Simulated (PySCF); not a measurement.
Ionisation energy of Bk⁸⁶⁺ by level of theory

Bk⁸⁶⁺ [Ne] 3s1 (2S) → Bk⁸⁷⁺ [Ne] (1S), as a difference of total energies. Computed with PySCF 2.14 in an uncontracted even-tempered set (16 s from 33 bohr⁻², ratio 2.5; 13 p from 43 bohr⁻², ratio 2.5; 4 d from 150 bohr⁻², ratio 2.7; 4 f from 230 bohr⁻², ratio 2.7), with scalar relativity by spin-free X2C-1e. Correlated levels: outer shells: 1s2 frozen; virtual orbitals above 40 to 60 times the deepest correlated orbital energy dropped. The calculations carry no spin-orbit coupling.

| method | ionisation energy (eV) |
| --- | --- |
| UHF | 13929.0 |
| LDA | 13933.3 |
| PBE | 13943.1 |
| PBE0 | 13939.7 |
| r2SCAN | 13928.1 |
| PBEsol | 13936.9 |
| M06-2X | 13934.5 |
| MP2 (outer shells) | 13929.9 |
| SCS-MP2 (outer shells) | 13929.8 |

Breit and QED terms and the two-electron picture change are absent.

For comparison: 13910 ± 240 eV (theoretical estimate listed by NIST; NIST Atomic Spectra Database, ionization energies).
